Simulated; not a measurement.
All-electron atom: Ar I in [Ar]. Calculated with a radial shooting solver on a logarithmic mesh with Libxc functionals: scalar-relativistic Kohn-Sham, r2SCAN, spin-unpolarised, spherical densities, finite nucleus; meta-GGA in the generalised Kohn-Sham scheme; Fermi nuclear charge, rms radius 3.4274 fm.

Normalised radial functions P(r) = r R(r), r in bohr:

| r | 1s | 3p |
|---|---|---|
| 0.003145 | 0.4544 | 0.0006 |
| 0.004544 | 0.6382 | 0.0011 |
| 0.006512 | 0.8801 | 0.0023 |
| 0.009409 | 1.2033 | 0.0045 |
| 0.01349 | 1.5980 | 0.0089 |
| 0.01949 | 2.0670 | 0.0175 |
| 0.02793 | 2.5396 | 0.0331 |
| 0.04003 | 2.9250 | 0.0609 |
| 0.05784 | 3.0726 | 0.1084 |
| 0.08291 | 2.8245 | 0.1787 |
| 0.1198 | 2.1378 | 0.2711 |
| 0.1717 | 1.2472 | 0.3566 |
| 0.2481 | 0.4927 | 0.3787 |
| 0.3556 | 0.1175 | 0.2572 |
| 0.5137 | 0.0127 | -0.0524 |
| 0.7364 | 0.0005 | -0.4594 |
| 1.064 | 0.0000 | -0.7729 |
| 1.525 | 0.0000 | -0.7889 |
| 2.203 | 0.0000 | -0.5487 |
| 3.158 | 0.0000 | -0.2640 |
| 4.563 | 0.0000 | -0.0786 |

1s: eigenvalue -3135.9 eV, 0 radial nodes, <r> = 0.0857 bohr, 90 % of the charge inside 0.153 bohr. 3p: eigenvalue -10.711 eV, 1 radial node at r = 0.488 bohr, <r> = 1.66 bohr, 90 % of the charge inside 2.62 bohr.

Cost: the run behind this took 0.08 s (wall time) on one thread (processor not recorded).
